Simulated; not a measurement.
`[CH3][Ga]([SiH3])[SH]` + `C[SiH](O)S` → `C[SiH](S)O[SiH3]` + `[CH3][GaH][SH]`  (cleavage of the Si–Ga bond)

Computed with an electronic-structure code on PBE0-D4/def2-TZVP structures; ΔE is electronic, products minus reactants. CCSD(T)/CBS adds triple-zeta CCSD(T) − MP2 to the extrapolated MP2 energy (def2 sets, frozen cores). DFT in def2-TZVPP. B3LYP here is the variant with VWN-RPA as its local correlation; programs differ in this. For Ga outer-core shells are correlated without core-valence functions, which leaves a few kJ/mol of doubt a bond. Scalar relativity is left out up to krypton. Each species was taken in one conformer, which may not be the lowest.

| level | ΔE (kJ/mol) | difference from CCSD(T)/CBS |
| --- | --- | --- |
| PBE-D4 | -57.2 | 23.7 |
| r2SCAN-D4 | -75.9 | 5.0 |
| B3LYP-D4 | -81.5 | -0.6 |
| ωB97X-V | -82.5 | -1.6 |
| ωB97M-V | -83.5 | -2.6 |
| B2PLYP | -83.0 | -2.1 |
| PBE | -55.0 | 25.9 |
| r2SCAN | -75.2 | 5.7 |
| PBE0 | -64.3 | 16.6 |
| B3LYP | -78.1 | 2.8 |
| MP2/def2-TZVPP | -85.8 | -4.9 |
| SCS-MP2/def2-TZVPP | -90.8 | -9.9 |
| CCSD(T)/def2-TZVPP | -80.3 | 0.6 |
| HF/CBS(def2) | -110.7 | -29.8 |
| MP2/CBS(def2) | -86.4 | -5.5 |
| CCSD/CBS(def2) | -84.4 | -3.5 |
| CCSD(T)/CBS | -80.9 | 0 |

Largest T1 diagnostic among the species: 0.013.

From PBE to PBE0 (25 % exact exchange), in def2-TZVPP and without D4, ΔE moves by −9.3 kJ/mol. In def2-TZVPP, CCSD(T) changes the Hartree–Fock value by +26.8 kJ/mol (the triples alone add +3.5 kJ/mol) and MP2 changes it by +21.3 kJ/mol. The D4 term adds −3.4 kJ/mol with B3LYP and −1.9 kJ/mol with PBE0; it sums over pairs of atoms, weighted by their polarisabilities, and B3LYP, whose exchange is more repulsive, gets the larger term.

CCSD(T)/CBS has its own doubt, a few kJ/mol and more with outer-core shells, so smaller differences from it don't rank the levels.

Wall times of runs on species here (8 to 13 atoms): PBE-D4/def2-TZVPP single point (4 runs), 2.8 to 4.2 s each on 2 to 4 threads; r2SCAN-D4/def2-TZVPP single point (4 runs), 4.7 to 8.5 s each on 2 to 4 threads; wB97M-V/def2-TZVPP single point (4 runs), 12 to 23 s each on 2 to 4 threads; PBE0-D4/def2-TZVP vibrational analysis (2 runs), 2 to 2.5 min each on 2 threads. They ran on Arm Neoverse V1 or Arm Neoverse V2 (where recorded). Some hosts were shared, so the times are rough. The program was a development build.
